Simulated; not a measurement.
Reaction (formal exchange of groups at a Ta–N bond): `[NH2][Ta]([NH2])(=[O])[F]` + CH₄ → `[CH3][Ta]([NH2])(=[O])[F]` + NH₃

Calculated with an electronic-structure code (gas phase, PBE0-D4/def2-TZVP geometries, no zero-point term in ΔE). CCSD(T)/CBS is the MP2 limit (def2-TZVPP, def2-QZVPP) plus CCSD(T) − MP2 in def2-TZVPP, frozen cores. This one scheme is used for every species. DFT in def2-TZVPP. def2 core potentials past Kr. For Ta outer-core shells are correlated without core-valence functions, which leaves a few kJ/mol of doubt a bond. One conformer a species, not always the lowest.

(1) Is it downhill or uphill in electronic energy at CCSD(T)/CBS, and by how much? (An estimate is asked.)

(2) What do these levels give: PBE-D4, r2SCAN0-D4, ωB97X-V, PBE0, CCSD(T)/def2-SVP, MP2/CBS(def2)? (An estimate is asked.)

(3) What do rigid-rotor, harmonic-oscillator terms from PBE0-D4/def2-TZVP frequencies (298.15 K, 1 bar) make of the CCSD(T)/CBS value? (An estimate is asked.)

Largest T1 diagnostic among the species: 0.020.

Answers

(1) The program gave: Uphill: ΔE = +24.2 kcal/mol.

(2) The calculation gave: PBE-D4 24.2, r2SCAN0-D4 25.0, ωB97X-V 25.1, PBE0 24.3, CCSD(T)/def2-SVP 27.3, MP2/CBS(def2) 24.7 kcal/mol.

(3) The program gave: ΔZPE = -0.3 kcal/mol, ΔH = +24.2 kcal/mol, ΔS = 16 J/(mol·K), ΔG = +23.1 kcal/mol.

At CCSD(T), def2-SVP lies +3.1 kcal/mol from the extrapolated value and def2-TZVPP +0.2 kcal/mol. Leaving LDA and LC-ωPBE aside and taking each functional with its dispersion term where it has one, the values, not all of them listed here, spread over 1.9 kcal/mol, from PBE-D4 to CAM-B3LYP-D4.

Wall times of runs on species here (4 to 10 atoms): LC-wPBE/def2-TZVPP single point, 0.75 s on 2 threads; B3LYP-D4/def2-TZVPP single point (4 runs), 0.4 to 4.1 s each on 2 to 4 threads; CCSD(T)/def2-QZVPP single point (2 runs), 4.8 to 10 s each on 2 threads; CCSD(T)/def2-TZVPP single point (4 runs), 0.55 s to 5 min each on 2 to 4 threads. The processor was AMD EPYC 7R13 (where recorded). Some hosts were shared with other jobs. The program was a development build.
